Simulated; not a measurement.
Pa V, 87 electrons, occupied as [Rn] 5f1 (the NIST ground configuration).

All-electron calculation, scalar-relativistic Kohn-Sham, PBE, spin-unpolarised, spherical densities, finite nucleus; Fermi nuclear charge, rms radius 5.6995 fm. Program: a radial shooting solver on a logarithmic mesh with Libxc functionals.

Energy parts (eV):
total: -739826.26
kinetic: 865130.26
electron-nucleus: -1865109.34
Hartree: 272704.85
exchange-correlation: -12552.02

Orbitals (lengths in bohr, moments of r in powers of bohr; <r^-3> diverges for s and p1/2):
| orbital | occ. | eigenvalue (eV) | <r^4> | <1/r> | <r> | <r^-3> |
|---|---|---|---|---|---|---|
| 1s | 2 | -112926.5 | 2.077e-07 | 120.2 | 0.01388 | - |
| 2s | 2 | -21059.89 | 0.00002860 | 28.33 | 0.05827 | - |
| 2p | 6 | -17579.82 | 0.00002573 | 23.82 | 0.05412 | 45340 |
| 3s | 2 | -5325.844 | 0.001010 | 10.46 | 0.1503 | - |
| 3p | 6 | -4356.393 | 0.001194 | 9.182 | 0.1543 | 10950 |
| 3d | 10 | -3498.040 | 0.0009209 | 8.530 | 0.1403 | 1229 |
| 4s | 2 | -1375.428 | 0.02055 | 4.559 | 0.3260 | - |
| 4p | 6 | -1058.384 | 0.02839 | 4.023 | 0.3506 | 2860 |
| 4d | 10 | -733.4642 | 0.03590 | 3.634 | 0.3642 | 291.9 |
| 4f | 14 | -387.3254 | 0.04247 | 3.287 | 0.3621 | 64.76 |
| 5s | 2 | -332.3605 | 0.3781 | 2.045 | 0.6818 | - |
| 5p | 6 | -234.9375 | 0.6212 | 1.768 | 0.7669 | 666.4 |
| 5d | 10 | -130.7901 | 1.288 | 1.463 | 0.9025 | 55.16 |
| 6s | 2 | -81.2990 | 8.325 | 0.8900 | 1.478 | - |
| 6p | 6 | -56.6732 | 17.29 | 0.7305 | 1.766 | 120.2 |
| 5f | 1 | -37.9826 | 9.620 | 0.9418 | 1.385 | 5.622 |
| 6d | 0 | -32.1548 | 60.00 | 0.5314 | 2.387 | 7.289 |
| 7s | 0 | -29.8207 | 152.8 | 0.4143 | 3.095 | - |

The highest occupied level is 5f at -37.983 eV. The electron density at the nucleus is 6.298e+06 e/bohr^3 (large components only). For comparison, the ionisation energy in NIST's Atomic Spectra Database is 44.3 eV (theoretical). In exact Kohn-Sham theory the highest level is minus the ionisation energy, but local and semilocal functionals leave it too shallow, through self-interaction and a potential that decays too fast; potentials with the right tail come closer. The density falls to 0.001 e/bohr^3 at r = 3.47 bohr. Summed over all electrons, <r^2> = 47.49 bohr^2, which gives a Langevin (diamagnetic) susceptibility term of -37.6 x 10^-6 cm^3/mol.

Beside tabulated values, note that spin-unpolarised runs miss the spin-polarisation part of the exchange energy of open shells, and scalar-relativistic runs lack spin-orbit coupling.

Run time: the calculation behind this took 0.17 s of wall time on one thread (processor not recorded).
